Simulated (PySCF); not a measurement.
Isomers of C3H6N2O2Si.

All values: wB97X-D/def2-SVPD (PySCF) at GFN2-xTB geometries, gas phase, one conformer each. Core orbitals are frozen in the response; Δα² is half the sum of the squared differences of the principal polarisabilities.

(1) Rank by HOMO energy, highest first.
A. `[CH3:1][O:2][c:3]1[n:4][n:5][c:6]([SiH3:7])[o:8]1` with C1–O2–C3–N4 1°
B. `[CH:1]#[C:2][Si@@:3]([NH2:4])([OH:5])[NH:6][CH:7]=[O:8]` with C2–Si3–N4–H 42° and 178°, C2–Si3–O5–H 93°, C2–Si3–N6–C7 -101°, Si3–N6–C7–O8 -3°
C. `[CH3:1][SiH2:2][O:3][c:4]1[n:5][cH:6][o:7][n:8]1` with C1–Si2–O3–C4 178°, Si2–O3–C4–N5 1°
D. `[NH2:1][SiH2:2][O:3][c:4]1[cH:5][n:6][cH:7][o:8]1` with H–N1–Si2–O3 -32° and -175°, N1–Si2–O3–C4 -176°, Si2–O3–C4–C5 -178°
E. `[CH3:1][C:2](=[O:3])[O:4][Si@@H:5]([NH2:6])[C:7]#[N:8]` with C1–C2–O4–Si5 -179°, C2–O4–Si5–N6 -29°, O4–Si5–N6–H 177° and 29°

(2) Rank by HOMO–LUMO gap, lowest first.
A. `[CH3:1][O:2][c:3]1[n:4][n:5][c:6]([SiH3:7])[o:8]1` with C1–O2–C3–N4 1°
B. `[SiH3:1][O:2][CH2:3][c:4]1[n:5][cH:6][o:7][n:8]1` with Si1–O2–C3–C4 47°, O2–C3–C4–N5 -57°
C. `[NH2:1][SiH2:2][O:3][c:4]1[cH:5][n:6][cH:7][o:8]1` with H–N1–Si2–O3 -32° and -175°, N1–Si2–O3–C4 -176°, Si2–O3–C4–C5 -178°
D. `[N:1]#[C:2][Si@@H:3]([NH2:4])[CH2:5][C:6](=[O:7])[OH:8]` with C2–Si3–N4–H 164° and -53°, C2–Si3–C5–C6 52°, Si3–C5–C6–O7 82°, C5–C6–O8–H 176°
E. `[CH3:1][SiH2:2][O:3][c:4]1[n:5][cH:6][o:7][n:8]1` with C1–Si2–O3–C4 178°, Si2–O3–C4–N5 1°
F. `[CH:1]#[C:2][Si@@:3]([NH2:4])([OH:5])[NH:6][CH:7]=[O:8]` with C2–Si3–N4–H 42° and 178°, C2–Si3–O5–H 93°, C2–Si3–N6–C7 -101°, Si3–N6–C7–O8 -3°

(3) Rank by polarisability anisotropy Δα, lowest first.
A. `[NH2:1][SiH2:2][O:3][c:4]1[cH:5][n:6][cH:7][o:8]1` with H–N1–Si2–O3 -32° and -175°, N1–Si2–O3–C4 -176°, Si2–O3–C4–C5 -178°
B. `[CH3:1][O:2][c:3]1[n:4][n:5][c:6]([SiH3:7])[o:8]1` with C1–O2–C3–N4 1°
C. `[SiH3:1][O:2][CH2:3][c:4]1[n:5][cH:6][o:7][n:8]1` with Si1–O2–C3–C4 47°, O2–C3–C4–N5 -57°
D. `[SiH3:1][O:2][CH2:3][c:4]1[n:5][cH:6][n:7][o:8]1` with Si1–O2–C3–C4 50°, O2–C3–C4–N5 -48°
E. `[CH3:1][C:2](=[O:3])[O:4][Si@@H:5]([NH2:6])[C:7]#[N:8]` with C1–C2–O4–Si5 -179°, C2–O4–Si5–N6 -29°, O4–Si5–N6–H 177° and 29°
F. `[CH:1]#[C:2][Si@@:3]([NH2:4])([OH:5])[NH:6][CH:7]=[O:8]` with C2–Si3–N4–H 42° and 178°, C2–Si3–O5–H 93°, C2–Si3–N6–C7 -101°, Si3–N6–C7–O8 -3°

Answers

(1) D (-8.28 eV), A (-9.28 eV), C (-9.74 eV), B (-9.88 eV), E (-10.24 eV).

(2) C (9.99 eV), A (10.42 eV), E (10.77 eV), B (10.92 eV), D (11.09 eV), F (11.28 eV).

(3) E (2.07 Å³), F (2.69 Å³), C (3.76 Å³), D (4.18 Å³), A (5.38 Å³), B (7.19 Å³).

All values together:

```
              SMILES  μ (D)  HOMO (eV)  LUMO (eV)  α (Å³)  Δα (Å³)
 C#C[Si@@](N)(O)NC=O   3.66      -9.88       1.40   11.56     2.69
     [SiH3]OCc1ncno1   1.18     -10.35       0.68   11.35     4.18
   COc1nnc([SiH3])o1   1.98      -9.28       1.14   12.13     7.19
     N[SiH2]Oc1cnco1   3.46      -8.28       1.71   11.63     5.38
     C[SiH2]Oc1ncon1   2.38      -9.74       1.03   11.49     5.43
N#C[Si@@H](N)CC(=O)O   4.34     -10.15       0.94   11.42     2.30
     C[SiH2]Oc1ncno1   3.36      -9.73       1.44   11.36     4.24
     [SiH3]OCc1ncon1   2.06     -10.27       0.65   11.33     3.76
CC(=O)O[Si@@H](N)C#N   3.38     -10.24       0.86   11.13     2.07
```

Conformers: `[CH:1]#[C:2][Si@@:3]([NH2:4])([OH:5])[NH:6][CH:7]=[O:8]` with C2–Si3–N4–H 42° and 178°, C2–Si3–O5–H 93°, C2–Si3–N6–C7 -101°, Si3–N6–C7–O8 -3°; `[SiH3:1][O:2][CH2:3][c:4]1[n:5][cH:6][n:7][o:8]1` with Si1–O2–C3–C4 50°, O2–C3–C4–N5 -48°; `[CH3:1][O:2][c:3]1[n:4][n:5][c:6]([SiH3:7])[o:8]1` with C1–O2–C3–N4 1°; `[NH2:1][SiH2:2][O:3][c:4]1[cH:5][n:6][cH:7][o:8]1` with H–N1–Si2–O3 -32° and -175°, N1–Si2–O3–C4 -176°, Si2–O3–C4–C5 -178°; `[CH3:1][SiH2:2][O:3][c:4]1[n:5][cH:6][o:7][n:8]1` with C1–Si2–O3–C4 178°, Si2–O3–C4–N5 1°; `[N:1]#[C:2][Si@@H:3]([NH2:4])[CH2:5][C:6](=[O:7])[OH:8]` with C2–Si3–N4–H 164° and -53°, C2–Si3–C5–C6 52°, Si3–C5–C6–O7 82°, C5–C6–O8–H 176°; `[CH3:1][SiH2:2][O:3][c:4]1[n:5][cH:6][n:7][o:8]1` with C1–Si2–O3–C4 -62°, Si2–O3–C4–N5 -1°; `[SiH3:1][O:2][CH2:3][c:4]1[n:5][cH:6][o:7][n:8]1` with Si1–O2–C3–C4 47°, O2–C3–C4–N5 -57°; `[CH3:1][C:2](=[O:3])[O:4][Si@@H:5]([NH2:6])[C:7]#[N:8]` with C1–C2–O4–Si5 -179°, C2–O4–Si5–N6 -29°, O4–Si5–N6–H 177° and 29°.

Timing: 9 timed runs behind this (TDDFT wB97X-D/def2-SVPD; inputs of 14 atoms) took 42 s to 2.2 min of wall time each (median 89 s), on one thread of various Arm Neoverse and Intel Xeon processors (where recorded). Some hosts were shared, so the times are rough.
